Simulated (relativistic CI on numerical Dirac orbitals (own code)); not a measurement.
Calculated at this level of theory: Dirac-Coulomb-Breit CI, KLI orbitals optimised for each configuration, model QED, unscaled Slater integrals (own radial code, finite nucleus).

The strongest absorption lines from the ground level of an ion, among the configurations computed and to levels below about 1110 eV (vacuum wavelength in Å, gf): 19.847 (0.22), 20.113 (5.7), 20.850 (2.8), 21.896 (1.2), 22.075 (0.14), 22.584 (0.075), 22.739 (0.43), 22.996 (0.48).

Problem. Which ion is it?
A. Lv78+
B. Ds72+
C. Lv80+
D. Rf66+

Solution. A. Lv78+ has 38 electrons and the ground level 4s2 4p6 4d2 3F_2; the strongest line goes to 4s2 4p6 4d 4f 3G°_3. The pattern of lines fixes the number of electrons, and along that sequence the line energies rise steadily with the charge (about as its square where n changes within one kind of shell, about linearly where n is kept but much faster in heavy ions where fine structure, which grows about as Z⁴, sets the gap, and irregularly where shells cross), which fixes Z. Configurations outside the model, such as inner-shell arrays, can give stronger lines. At this charge energies of transitions that change n are usually good to better than 1 %, and those within a shell (Δn = 0) to a few per cent.

LS names give the leading component of a level, which can be under half, so a name can repeat, a term be missing and a line seem to break the LS rules.

Cost: the run behind this needed 1.1 s (wall time) on one thread of Intel Xeon 6975P-C (Granite Rapids). The host was shared, so the time is rough.
